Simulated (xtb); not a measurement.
Sc, charge +1, singlet (GFN-xTB shapes and energies of metal compounds can be far from the true ones) (a state made from the parent by changing its charge); GFN1-xTB (xtb).

Input for xtb:
```
$ xtb mol.xyz --gfn 1 --chrg 1 --uhf 0 --json

# file mol.xyz
1

Sc     0.00000000     0.00000000     0.00000000
```

The log (banner, timings and long lists left out):

```
   ID    Z sym.   atoms
    1   21 Sc     1

           -------------------------------------------------
          |                Calculation Setup                |
           -------------------------------------------------

           -------------------------------------------------
          |                 G F N 1 - x T B                 |
           -------------------------------------------------

          ...................................................
          :                      SETUP                      :
          :.................................................:
          :  # basis functions                  10          :
          :  # atomic orbitals                   9          :
          :  # shells                            3          :
          :  # electrons                         2          :
          :  # halogen bonds                     0          :
          :  max. iterations                   250          :
          :  Hamiltonian                  GFN1-xTB          :
          :  restarted?                      false          :
          :  GBSA solvation                  false          :
          :  PC potential                    false          :
          :  electronic temp.          300.0000000     K    :
          :  accuracy                    1.0000000          :
          :  -> integral cutoff          0.2500000E+02      :
          :  -> integral neglect         0.1000000E-07      :
          :  -> SCF convergence          0.1000000E-05 Eh   :
          :  -> wf. convergence          0.2000000E-04 e    :
          :  Broyden damping             0.4000000          :
          :  net charge                          1          :
          :  unpaired electrons                  0          :
          ...................................................

 iter      E             dE          RMSdq      gap      omega  full diag
   1     -0.5164287 -0.516429E+00  0.943E+00    9.63       9.6  T
   2     -0.5164287  0.000000E+00  0.754E+00    8.92       8.9  T
   3     -0.5164287  0.000000E+00  0.581E+00    8.27       8.3  T
   4     -0.5164287  0.000000E+00  0.465E+00    7.84       7.8  T
   5     -0.5164287  0.000000E+00  0.372E+00    7.49       7.5  T
   6     -0.5164287  0.000000E+00  0.297E+00    7.21       7.2  T
   7     -0.5164287  0.000000E+00  0.238E+00    6.99       7.0  T
   8     -0.5164287  0.000000E+00  0.190E+00    6.81       6.8  T
   9     -0.5164287  0.000000E+00  0.152E+00    6.67       6.7  T
  10     -0.5164287  0.000000E+00  0.122E+00    6.55       6.6  T
  11     -0.5164287  0.000000E+00  0.974E-01    6.46       6.5  T
  12     -0.5164287  0.000000E+00  0.779E-01    6.39       6.4  T
  13     -0.5164287  0.000000E+00  0.624E-01    6.33       6.3  T
  14     -0.5164287  0.000000E+00  0.499E-01    6.28       6.3  T
  15     -0.5164287  0.000000E+00  0.399E-01    6.24       6.2  T
  16     -0.5164287  0.000000E+00  0.319E-01    6.21       6.2  T
  17     -0.5164287  0.000000E+00  0.255E-01    6.19       6.2  T
  18     -0.5164287  0.000000E+00  0.204E-01    6.17       6.2  T
  19     -0.5164287  0.000000E+00  0.163E-01    6.16       6.2  T
  20     -0.5164287  0.000000E+00  0.131E-01    6.14       6.1  T
  21     -0.5164287  0.000000E+00  0.105E-01    6.13       6.1  T
  22     -0.5164287  0.000000E+00  0.837E-02    6.13       6.1  T
  23     -0.5164287  0.000000E+00  0.670E-02    6.12       6.1  T
  24     -0.5164287  0.000000E+00  0.536E-02    6.11       6.1  T
  25     -0.5164287  0.000000E+00  0.429E-02    6.11       6.1  T
  26     -0.5164287  0.000000E+00  0.343E-02    6.11       6.1  T
  27     -0.5164287  0.000000E+00  0.274E-02    6.11       6.1  T
  28     -0.5164287  0.000000E+00  0.219E-02    6.10       6.1  T
  29     -0.5164287  0.000000E+00  0.176E-02    6.10       6.1  T
  30     -0.5164287  0.000000E+00  0.140E-02    6.10       6.1  T
  31     -0.5164287  0.000000E+00  0.112E-02    6.10       6.1  T
[...]
  40     -0.5164287  0.000000E+00  0.151E-03    6.10       6.1  T
  41     -0.5164287  0.000000E+00  0.121E-03    6.10       6.1  T
  42     -0.5164287  0.000000E+00  0.965E-04    6.10       6.1  T
  43     -0.5164287  0.000000E+00  0.772E-04    6.10       6.1  T
  44     -0.5164287  0.000000E+00  0.618E-04    6.10       6.1  T
  45     -0.5164287  0.000000E+00  0.494E-04    6.10       6.1  T
  46     -0.5164287  0.000000E+00  0.395E-04    6.09       6.1  T
  47     -0.5164287  0.000000E+00  0.316E-04    6.09       6.1  T
  48     -0.5164287  0.000000E+00  0.253E-04    6.09       6.1  T
  49     -0.5164287  0.000000E+00  0.202E-04    6.09       6.1  T
  50     -0.5164287  0.000000E+00  0.162E-04    6.09       6.1  T
  51     -0.5164287  0.000000E+00  0.130E-04    6.09       6.1  T

   *** convergence criteria satisfied after 51 iterations ***

         :::::::::::::::::::::::::::::::::::::::::::::::::::::
         ::                     SUMMARY                     ::
         :::::::::::::::::::::::::::::::::::::::::::::::::::::
         :: total energy              -0.516428671243 Eh    ::
         :: gradient norm              0.000000000000 Eh/a0 ::
         :: HOMO-LUMO gap              6.094899312476 eV    ::
         ::.................................................::
         :: SCC energy                -0.516428671243 Eh    ::
         :: -> electrostatic           0.191579611488 Eh    ::
         :: repulsion energy           0.000000000000 Eh    ::
         :: dispersion energy          0.000000000000 Eh    ::
         :: halogen bond corr.         0.000000000000 Eh    ::
         :: add. restraining           0.000000000000 Eh    ::
         :: total charge               1.000000000000 e     ::
         :::::::::::::::::::::::::::::::::::::::::::::::::::::

           -------------------------------------------------
          |                Property Printout                |
           -------------------------------------------------

    * Orbital Energies and Occupations

         #    Occupation            Energy/Eh            Energy/eV
      -------------------------------------------------------------
         1        2.0000           -0.9040441             -24.6003 (HOMO)
         2                         -0.6800607             -18.5054 (LUMO)
         3                         -0.6800607             -18.5054
         4                         -0.6800607             -18.5054
         5                         -0.6800607             -18.5054
         6                         -0.6800607             -18.5054
         7                         -0.5453135             -14.8387
         8                         -0.5453135             -14.8387
         9                         -0.5453135             -14.8387
      -------------------------------------------------------------
                  HL-Gap            0.2239834 Eh            6.0949 eV
             Fermi-level           -0.7920524 Eh          -21.5528 eV

  Mulliken/CM5 charges         n(s)   n(p)   n(d)
     1Sc    1.00000  1.00000   2.000  0.000  0.000

Wiberg/Mayer (AO) data.
largest (>0.10) Wiberg bond orders for each atom

 ---------------------------------------------------------------------------
     #   Z sym  total        # sym  WBO       # sym  WBO       # sym  WBO
 ---------------------------------------------------------------------------
     1  21 Sc   0.000
 ---------------------------------------------------------------------------

 dipole moment from electron density (au)
     X       Y       Z
   0.0000   0.0000   0.0000  total (Debye):    0.000

           -------------------------------------------------
          | TOTAL ENERGY               -0.516428671243 Eh   |
          | GRADIENT NORM               0.000000000000 Eh/α |
          | HOMO-LUMO GAP               6.094899312476 eV   |
           -------------------------------------------------

normal termination of xtb
```
